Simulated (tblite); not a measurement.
A geometry optimisation, step by step.

Species: C5H7O3PSi.
Bonds: C1–O2, O2–C3, C3–O4 (double), C3–C5, C5–O6 (aromatic), O6–C7 (aromatic), C7–Si8, C7–C9 (aromatic), C9–P10 (aromatic), C5–P10 (aromatic). Hydrogens: H11, H12, H13 on C1; H14, H15, H16 on Si8; H17 on C9.

Computed with GFN2-xTB (tblite), gas phase: L-BFGS steps from a force-field or distance-geometry start until the largest atomic force falls under 0.01 eV/Å. 7 of its 45 geometries are shown.

Step 0: E = -834.6081 eV, largest atomic force 5.727 eV/Å
```
atom  x, y, z in Å  |  force x, y, z in eV/Å
C1     -4.017    0.028    0.237   -1.405   0.055  -0.389
O2     -2.692   -0.384    0.139    2.245  -0.168   0.085
C3     -1.587    0.420    0.308   -0.582   3.195   0.536
O4     -1.653    1.662    0.541   -0.197  -3.303  -0.594
C5     -0.257   -0.195    0.184   -1.820  -5.324  -1.068
O6      0.834    0.435    0.294    0.645   3.902   0.772
C7      1.960   -0.158    0.169    1.936  -0.701  -0.104
Si8     3.599    0.738    0.347    0.346   0.480   0.360
C9      1.921   -1.506   -0.092   -1.119  -0.977  -0.208
P10     0.237   -2.023   -0.184   -0.602   2.016   0.422
H11    -4.498   -0.322    1.179    0.576   0.352  -0.266
H12    -4.585   -0.499   -0.578    0.575   0.397   0.442
H13    -4.186    1.111    0.104    0.373  -0.323   0.213
H14     4.588   -0.241    0.835   -0.202   0.091  -0.006
H15     3.460    1.876    1.270   -0.046  -0.216  -0.104
H16     4.071    1.221   -0.943   -0.047   0.026  -0.193
H17     2.798   -2.151   -0.224   -0.676   0.498   0.100
```

Step 7: E = -835.6123 eV, largest atomic force 0.508 eV/Å
```
atom  x, y, z in Å  |  force x, y, z in eV/Å
C1     -3.959    0.015    0.219    0.042  -0.109   0.028
O2     -2.609   -0.458    0.137    0.086  -0.073  -0.096
C3     -1.561    0.377    0.293   -0.250   0.161   0.068
O4     -1.660    1.554    0.523   -0.249   0.355   0.050
C5     -0.264   -0.287    0.156    0.063   0.023   0.024
O6      0.820    0.509    0.312   -0.054   0.233   0.038
C7      1.972   -0.150    0.179   -0.220  -0.012  -0.024
Si8     3.631    0.776    0.353   -0.338  -0.150  -0.023
C9      1.793   -1.478   -0.087    0.055  -0.145  -0.008
P10     0.088   -1.943   -0.168    0.349   0.033  -0.022
H11    -4.393   -0.283    1.175    0.129  -0.087   0.068
H12    -4.510   -0.481   -0.583    0.101   0.026   0.012
H13    -4.085    1.097    0.128    0.499  -0.035  -0.086
H14     4.575   -0.233    0.850   -0.042   0.079  -0.001
H15     3.447    1.882    1.290    0.003  -0.050  -0.052
H16     4.060    1.230   -0.975   -0.061   0.002   0.068
H17     2.647   -2.115   -0.216   -0.111  -0.252  -0.045
```

Step 15: E = -835.7312 eV, largest atomic force 0.148 eV/Å
```
atom  x, y, z in Å  |  force x, y, z in eV/Å
C1     -3.884   -0.017    0.215   -0.010  -0.024  -0.004
O2     -2.554   -0.503    0.119    0.037  -0.029  -0.026
C3     -1.574    0.405    0.297   -0.009  -0.027   0.028
O4     -1.762    1.573    0.527    0.003   0.083   0.005
C5     -0.274   -0.237    0.168    0.101   0.048  -0.010
O6      0.817    0.536    0.317    0.091   0.114   0.023
C7      1.947   -0.156    0.178   -0.030  -0.063  -0.010
Si8     3.588    0.772    0.352   -0.119  -0.080   0.005
C9      1.749   -1.484   -0.087   -0.027  -0.075  -0.010
P10     0.039   -1.902   -0.166    0.087   0.041   0.007
H11    -4.301   -0.294    1.185   -0.009  -0.005   0.006
H12    -4.464   -0.475   -0.584    0.014  -0.007   0.000
H13    -3.877    1.071    0.117   -0.056   0.002  -0.002
H14     4.543   -0.210    0.855    0.064  -0.066   0.038
H15     3.423    1.874    1.285   -0.064   0.064   0.038
H16     4.014    1.233   -0.966   -0.021   0.042  -0.083
H17     2.563   -2.174   -0.224   -0.052  -0.018  -0.004
```

Step 22: E = -835.7409 eV, largest atomic force 0.110 eV/Å
```
atom  x, y, z in Å  |  force x, y, z in eV/Å
C1     -3.870   -0.029    0.214   -0.006   0.009  -0.012
O2     -2.532   -0.497    0.115    0.002   0.022   0.021
C3     -1.562    0.424    0.302   -0.037   0.038  -0.024
O4     -1.770    1.589    0.530    0.010   0.104   0.034
C5     -0.256   -0.203    0.171   -0.030  -0.037  -0.001
O6      0.848    0.550    0.320   -0.003  -0.018   0.005
C7      1.959   -0.171    0.178    0.007  -0.033   0.004
Si8     3.587    0.761    0.355    0.026   0.018  -0.004
C9      1.742   -1.496   -0.087   -0.058  -0.020  -0.008
P10     0.024   -1.873   -0.163    0.017  -0.071  -0.017
H11    -4.288   -0.305    1.184    0.037  -0.043  -0.018
H12    -4.448   -0.487   -0.587    0.037  -0.053   0.009
H13    -3.885    1.058    0.114    0.000   0.025  -0.002
H14     4.549   -0.216    0.863    0.029   0.027  -0.005
H15     3.381    1.872    1.277   -0.009  -0.006   0.016
H16     3.978    1.241   -0.971    0.020   0.000  -0.011
H17     2.536   -2.207   -0.229   -0.044   0.040   0.014
```

Step 29: E = -835.7465 eV, largest atomic force 0.059 eV/Å
```
atom  x, y, z in Å  |  force x, y, z in eV/Å
C1     -3.860   -0.034    0.211    0.004  -0.014   0.001
O2     -2.514   -0.471    0.116    0.001  -0.029  -0.009
C3     -1.553    0.456    0.306   -0.023  -0.010  -0.015
O4     -1.760    1.620    0.539    0.007   0.024   0.008
C5     -0.254   -0.188    0.171   -0.003   0.011   0.016
O6      0.859    0.548    0.324    0.022   0.017   0.003
C7      1.961   -0.187    0.181    0.019  -0.012  -0.005
Si8     3.586    0.755    0.354    0.014   0.016  -0.003
C9      1.723   -1.507   -0.087   -0.017  -0.016  -0.002
P10     0.002   -1.863   -0.166   -0.007   0.004  -0.004
H11    -4.267   -0.329    1.180   -0.007   0.009   0.001
H12    -4.418   -0.519   -0.589    0.000   0.014   0.001
H13    -3.902    1.053    0.111   -0.021  -0.012  -0.001
H14     4.571   -0.202    0.865   -0.017   0.050  -0.027
H15     3.349    1.862    1.277    0.020  -0.030  -0.008
H16     3.965    1.245   -0.975    0.013  -0.023   0.037
H17     2.507   -2.228   -0.230   -0.004   0.003   0.005
```

Step 37: E = -835.7474 eV, largest atomic force 0.020 eV/Å
```
atom  x, y, z in Å  |  force x, y, z in eV/Å
C1     -3.860   -0.038    0.210    0.002   0.002  -0.001
O2     -2.511   -0.468    0.114   -0.004  -0.012  -0.006
C3     -1.552    0.462    0.305   -0.017  -0.009   0.006
O4     -1.763    1.625    0.540    0.004   0.013   0.000
C5     -0.253   -0.181    0.174   -0.012   0.006  -0.004
O6      0.864    0.549    0.326   -0.005   0.011   0.002
C7      1.963   -0.191    0.181    0.002   0.003   0.002
Si8     3.585    0.755    0.353    0.019   0.003   0.001
C9      1.718   -1.510   -0.087   -0.002  -0.004   0.000
P10    -0.005   -1.857   -0.165   -0.004   0.004   0.004
H11    -4.266   -0.333    1.180   -0.001  -0.006  -0.008
H12    -4.416   -0.523   -0.591    0.004  -0.004   0.010
H13    -3.909    1.048    0.110    0.000   0.006  -0.002
H14     4.580   -0.190    0.859    0.005  -0.002  -0.001
H15     3.350    1.857    1.281    0.005  -0.006  -0.005
H16     3.971    1.241   -0.973   -0.001   0.001   0.004
H17     2.497   -2.235   -0.229    0.006  -0.003  -0.002
```

Step 44: E = -835.7475 eV, largest atomic force 0.008 eV/Å
```
atom  x, y, z in Å  |  force x, y, z in eV/Å
C1     -3.861   -0.038    0.209    0.003  -0.006  -0.001
O2     -2.512   -0.468    0.113    0.005   0.002   0.000
C3     -1.554    0.463    0.306    0.004   0.006   0.004
O4     -1.766    1.626    0.540   -0.003   0.002  -0.001
C5     -0.254   -0.178    0.174   -0.001   0.000   0.000
O6      0.864    0.551    0.326   -0.005   0.002   0.001
C7      1.963   -0.190    0.182   -0.003   0.004   0.000
Si8     3.588    0.753    0.353    0.004   0.003   0.000
C9      1.716   -1.509   -0.086    0.000   0.001   0.001
P10    -0.007   -1.855   -0.163   -0.004  -0.003   0.000
H11    -4.267   -0.335    1.178    0.002   0.004   0.004
H12    -4.417   -0.525   -0.590   -0.001   0.001  -0.007
H13    -3.911    1.048    0.109   -0.005  -0.006   0.001
H14     4.585   -0.190    0.858   -0.004  -0.006  -0.003
H15     3.354    1.854    1.281    0.004   0.000   0.003
H16     3.974    1.242   -0.972   -0.001  -0.001  -0.002
H17     2.495   -2.234   -0.229    0.005  -0.001   0.001
```

**Question.** Summarise the path.

**Answer.** The energy falls by 1.1394 eV from step 0 to step 44; nine tenths of that is first reached at step 8. It falls at every step. The largest force goes from 5.727 to 0.008 eV/Å. Among the bonds C5–P10 changes most, from 1.929 to 1.728 Å; the atoms move by 0.175 Å rms after alignment.

**Question.** Follow the three bonds and two angles with the largest change from start to end.

**Answer.** 
```json
{"step": "0", "E above end (eV)": "1.1394", "largest force (eV/Å)": "5.727", "C5–P10 (Å)": "1.929", "C5–O6 (Å)": "1.265", "C3=O4 (Å)": "1.266", "Si8–C7–C9 (°)": "120.7", "O6–C5–P10 (°)": "105.6"}
{"step": "2", "E above end (eV)": "0.3990", "largest force (eV/Å)": "1.842", "C5–P10 (Å)": "1.765", "C5–O6 (Å)": "1.386", "C3=O4 (Å)": "1.227", "Si8–C7–C9 (°)": "124.2", "O6–C5–P10 (°)": "110.4"}
{"step": "4", "E above end (eV)": "0.2679", "largest force (eV/Å)": "0.644", "C5–P10 (Å)": "1.733", "C5–O6 (Å)": "1.349", "C3=O4 (Å)": "1.200", "Si8–C7–C9 (°)": "124.5", "O6–C5–P10 (°)": "112.1"}
{"step": "6", "E above end (eV)": "0.1657", "largest force (eV/Å)": "0.650", "C5–P10 (Å)": "1.722", "C5–O6 (Å)": "1.349", "C3=O4 (Å)": "1.200", "Si8–C7–C9 (°)": "126.4", "O6–C5–P10 (°)": "114.2"}
{"step": "8", "E above end (eV)": "0.1089", "largest force (eV/Å)": "0.500", "C5–P10 (Å)": "1.729", "C5–O6 (Å)": "1.356", "C3=O4 (Å)": "1.208", "Si8–C7–C9 (°)": "127.3", "O6–C5–P10 (°)": "115.5"}
{"step": "10", "E above end (eV)": "0.0574", "largest force (eV/Å)": "0.478", "C5–P10 (Å)": "1.734", "C5–O6 (Å)": "1.353", "C3=O4 (Å)": "1.210", "Si8–C7–C9 (°)": "126.7", "O6–C5–P10 (°)": "115.8"}
{"step": "11", "E above end (eV)": "0.0382", "largest force (eV/Å)": "0.352", "C5–P10 (Å)": "1.730", "C5–O6 (Å)": "1.348", "C3=O4 (Å)": "1.209", "Si8–C7–C9 (°)": "126.5", "O6–C5–P10 (°)": "115.7"}
{"step": "13", "E above end (eV)": "0.0246", "largest force (eV/Å)": "0.193", "C5–P10 (Å)": "1.725", "C5–O6 (Å)": "1.344", "C3=O4 (Å)": "1.205", "Si8–C7–C9 (°)": "127.0", "O6–C5–P10 (°)": "115.5"}
{"step": "15", "E above end (eV)": "0.0163", "largest force (eV/Å)": "0.148", "C5–P10 (Å)": "1.727", "C5–O6 (Å)": "1.346", "C3=O4 (Å)": "1.205", "Si8–C7–C9 (°)": "128.2", "O6–C5–P10 (°)": "115.3"}
{"step": "17", "E above end (eV)": "0.0129", "largest force (eV/Å)": "0.084", "C5–P10 (Å)": "1.729", "C5–O6 (Å)": "1.347", "C3=O4 (Å)": "1.207", "Si8–C7–C9 (°)": "128.8", "O6–C5–P10 (°)": "115.3"}
{"step": "19", "E above end (eV)": "0.0108", "largest force (eV/Å)": "0.099", "C5–P10 (Å)": "1.728", "C5–O6 (Å)": "1.346", "C3=O4 (Å)": "1.206", "Si8–C7–C9 (°)": "128.9", "O6–C5–P10 (°)": "115.4"}
{"step": "21", "E above end (eV)": "0.0079", "largest force (eV/Å)": "0.110", "C5–P10 (Å)": "1.726", "C5–O6 (Å)": "1.345", "C3=O4 (Å)": "1.205", "Si8–C7–C9 (°)": "129.2", "O6–C5–P10 (°)": "115.5"}
{"step": "23", "E above end (eV)": "0.0056", "largest force (eV/Å)": "0.072", "C5–P10 (Å)": "1.727", "C5–O6 (Å)": "1.345", "C3=O4 (Å)": "1.205", "Si8–C7–C9 (°)": "129.6", "O6–C5–P10 (°)": "115.4"}
{"step": "25", "E above end (eV)": "0.0036", "largest force (eV/Å)": "0.099", "C5–P10 (Å)": "1.728", "C5–O6 (Å)": "1.346", "C3=O4 (Å)": "1.206", "Si8–C7–C9 (°)": "130.1", "O6–C5–P10 (°)": "115.4"}
{"step": "27", "E above end (eV)": "0.0018", "largest force (eV/Å)": "0.084", "C5–P10 (Å)": "1.729", "C5–O6 (Å)": "1.344", "C3=O4 (Å)": "1.206", "Si8–C7–C9 (°)": "130.4", "O6–C5–P10 (°)": "115.4"}
{"step": "29", "E above end (eV)": "0.0010", "largest force (eV/Å)": "0.059", "C5–P10 (Å)": "1.728", "C5–O6 (Å)": "1.343", "C3=O4 (Å)": "1.205", "Si8–C7–C9 (°)": "130.6", "O6–C5–P10 (°)": "115.5"}
{"step": "31", "E above end (eV)": "0.0005", "largest force (eV/Å)": "0.035", "C5–P10 (Å)": "1.728", "C5–O6 (Å)": "1.343", "C3=O4 (Å)": "1.205", "Si8–C7–C9 (°)": "130.8", "O6–C5–P10 (°)": "115.5"}
{"step": "33", "E above end (eV)": "0.0004", "largest force (eV/Å)": "0.023", "C5–P10 (Å)": "1.728", "C5–O6 (Å)": "1.343", "C3=O4 (Å)": "1.205", "Si8–C7–C9 (°)": "130.9", "O6–C5–P10 (°)": "115.5"}
{"step": "34", "E above end (eV)": "0.0003", "largest force (eV/Å)": "0.020", "C5–P10 (Å)": "1.728", "C5–O6 (Å)": "1.343", "C3=O4 (Å)": "1.205", "Si8–C7–C9 (°)": "131.0", "O6–C5–P10 (°)": "115.5"}
{"step": "36", "E above end (eV)": "0.0002", "largest force (eV/Å)": "0.024", "C5–P10 (Å)": "1.728", "C5–O6 (Å)": "1.343", "C3=O4 (Å)": "1.205", "Si8–C7–C9 (°)": "131.0", "O6–C5–P10 (°)": "115.5"}
{"step": "38", "E above end (eV)": "0.0001", "largest force (eV/Å)": "0.016", "C5–P10 (Å)": "1.728", "C5–O6 (Å)": "1.343", "C3=O4 (Å)": "1.205", "Si8–C7–C9 (°)": "131.0", "O6–C5–P10 (°)": "115.5"}
{"step": "40", "E above end (eV)": "0.0001", "largest force (eV/Å)": "0.010", "C5–P10 (Å)": "1.728", "C5–O6 (Å)": "1.343", "C3=O4 (Å)": "1.205", "Si8–C7–C9 (°)": "131.0", "O6–C5–P10 (°)": "115.5"}
{"step": "42", "E above end (eV)": "0.0000", "largest force (eV/Å)": "0.014", "C5–P10 (Å)": "1.728", "C5–O6 (Å)": "1.344", "C3=O4 (Å)": "1.205", "Si8–C7–C9 (°)": "131.0", "O6–C5–P10 (°)": "115.5"}
{"step": "44", "E above end (eV)": "0.0000", "largest force (eV/Å)": "0.008", "C5–P10 (Å)": "1.728", "C5–O6 (Å)": "1.344", "C3=O4 (Å)": "1.205", "Si8–C7–C9 (°)": "130.9", "O6–C5–P10 (°)": "115.5"}
```

The cost below is that of the whole relaxation. Hardware: one thread, Arm Neoverse V1 (aarch64), shared host with 32 logical CPUs at a one-minute load of 16. Cost: 0.39 s of wall time.
